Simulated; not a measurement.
Reactions of C₂H₇BO₂, SMILES `CCOBO`.

Computed with an electronic-structure code on PBE0-D4/def2-TZVP structures; ΔE is electronic, products minus reactants. CBS: MP2 limit from def2 TZ/QZ plus the TZ coupled-cluster correction, frozen cores. This one scheme is used for every species. DFT in def2-TZVPP. No spin–orbit coupling; open shells (•) take unrestricted orbitals. For As outer-core shells are correlated without core-valence functions, which leaves a few kJ/mol of doubt a bond. Scalar relativity is left out up to krypton. One conformer a species, not always the lowest.

| reaction | ωB97X-V (kJ/mol) | CCSD(T)/CBS(def2) (kJ/mol) |
| --- | --- | --- |
| `CCOBO` → `[BH]O`• + `CC[O]`• | 585 | 603 |
| `CCOBO` + `N[SiH2]O[SiH2][SiH3]` → `OBO[SiH2][SiH3]` + `CCO[SiH2]N` | 21 | 21 |
| `CCOBO` + `FC([SiH3])S` → `CSC(F)[SiH3]` + `COBO` | 15 | 16 |
| `CCOBO` + CH₃NH₂ → `CNBO` + `CCO` | 19 | 19 |
| `CCOBO` + `N1[SiH2][AsH]1` → `C[As]1N[SiH2]1` + `COBO` | -2 | -3 |
| `CCOBO` + CH₄ → `CBOCC` + H₂O | 134 | 128 |
| `CCOBO` + `OCS` → `OBSCO` + `CCO` | 58 | 57 |
| `CCOBO` + CH₃OH → `OBCO` + `CCO` | 134 | 135 |
| `CCOBO` → `[CH2]` (triplet) + `COBO` | 459 | 449 |
| `CCOBO` + HCl → `CCOBCl` + H₂O | 42 | 38 |

Largest T1 diagnostic: 0.018, for `CC[O]`•.

Wall-clock times of runs on species here: PBE0-D4/def2-TZVP vibrational analysis (19 runs), 0.8 s to 5 min each. They ran on 2 to 4 threads of various AMD EPYC, Arm Neoverse and Intel Xeon processors (where recorded). Some shared hosts; development build.
